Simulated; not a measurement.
System: CH$_{7}$ClOSi$_{2}$, net charge 0, singlet state. 
Geometry from a B3LYP-D3(BJ)/def2-TZVP optimisation:
```xyz
12

Si     0.5899     0.0014    -0.7186
C      2.1473    -0.9930    -0.6185
Cl     0.8006     1.7248     0.4194
O     -0.6605    -0.8608    -0.1335
Si    -2.1093    -0.7867     0.6420
H      0.2816     0.4469    -2.0904
H      2.0455    -1.9118    -1.2002
H      2.9923    -0.4259    -1.0127
H      2.3654    -1.2619     0.4163
H     -2.9968     0.1920    -0.0260
H     -1.9090    -0.3891     2.0523
H     -2.7155    -2.1331     0.5817
```

Property: vertical ionisation energy (to the doublet state of charge +1; each state is the SCF solution reached for its spin; for the doublet the Hartree-Fock reference is unstable and T1 is 0.045), in eV. Cores are frozen in the correlated levels unless marked. UHF or UKS for open shells. Spin-orbit coupling is left out. Non-relativistic. 

```json
[
 {"level": "HF/aug-cc-pV(Q+d)Z", "program": "unnamed code", "vertical ionisation energy (eV)": "10.57"},
 {"level": "RI-HF/aug-cc-pV(T+d)Z", "program": "unnamed code", "vertical ionisation energy (eV)": "10.57"},
 {"level": "PBE/def2-TZVPD", "program": "unnamed code", "vertical ionisation energy (eV)": "9.84"},
 {"level": "r2SCAN/def2-TZVPD", "program": "unnamed code", "vertical ionisation energy (eV)": "10.09"},
 {"level": "B3LYP/def2-TZVPD", "program": "unnamed code", "vertical ionisation energy (eV)": "10.36"},
 {"level": "PBE0/def2-TZVPD", "program": "unnamed code", "vertical ionisation energy (eV)": "10.41"},
 {"level": "BHLYP/def2-TZVPD", "program": "unnamed code", "vertical ionisation energy (eV)": "10.87"},
 {"level": "CAM-B3LYP/def2-TZVPD", "program": "unnamed code", "vertical ionisation energy (eV)": "10.78"},
 {"level": "wB97X-V/def2-TZVPD", "program": "unnamed code", "vertical ionisation energy (eV)": "10.93"},
 {"level": "B2PLYP/def2-TZVPD", "program": "unnamed code", "vertical ionisation energy (eV)": "10.61"},
 {"level": "RI-MP2/aug-cc-pV(T+d)Z", "program": "unnamed code", "vertical ionisation energy (eV)": "11.64"},
 {"level": "CCSD/aug-cc-pV(D+d)Z", "program": "unnamed code", "vertical ionisation energy (eV)": "11.02"},
 {"level": "CCSD/aug-cc-pV(T+d)Z", "program": "unnamed code", "vertical ionisation energy (eV)": "11.17"},
 {"level": "CCSD(T)/aug-cc-pV(T+d)Z", "program": "unnamed code", "vertical ionisation energy (eV)": "11.04"}
]
```
